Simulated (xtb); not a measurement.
Intended: C₂H₆Al (SMILES [CH3][Al][CH3]), doublet, at a GFN2-xTB geometry (such geometries of metal compounds can be far from the true shape) (the spin is typed, not shown lowest), xtb with GFN2-xTB.

Input for xtb:
```
$ xtb mol.xyz --gfn 2 --chrg 0 --uhf 1 --json

# file mol.xyz
10

Al    0.35199768   -0.19927276    0.39218526
C     1.16273168    0.29965867   -1.38755194
H     2.22627517    0.03493887   -1.43926309
H     1.09774163    1.37516455   -1.59155831
H     0.67263692   -0.20609115   -2.22804560
H     0.67263692   -0.20609115   -2.22804560
C    -1.59435430   -0.05530867    0.90665097
H    -2.23287698   -0.73254228    0.32682456
H    -1.99441749    0.95437693    0.75535734
H    -1.75559339   -0.30140102    1.96368260
```

What the program printed (banner, timings and long lists left out):

```
   ID    Z sym.   atoms
    1   13 Al     1
    2    6 C      2, 7
    3    1 H      3-6, 8-10

           -------------------------------------------------
          |                Calculation Setup                |
           -------------------------------------------------

########################################################################
[ERROR] Program stopped due to fatal error
-3- Some atoms in the start geometry are *very* close
-2- XTB REFUSES TO CONTINUE WITH THIS CALCULATION!
-1- Found *very* short distance of  0.000E+00 for H5-H6
########################################################################
```

**Question.** What went wrong, and how is it mended?

**Answer.** The line of atom 5 was pasted twice. The program stops before any SCF cycle: `-1- Found *very* short distance of  0.000E+00 for H5-H6`. Mend: delete the second copy.
```diff
 # file mol.xyz
-10
+9
-H     0.67263692   -0.20609115   -2.22804560
```
The mended run converges to -8.30766 Eh.
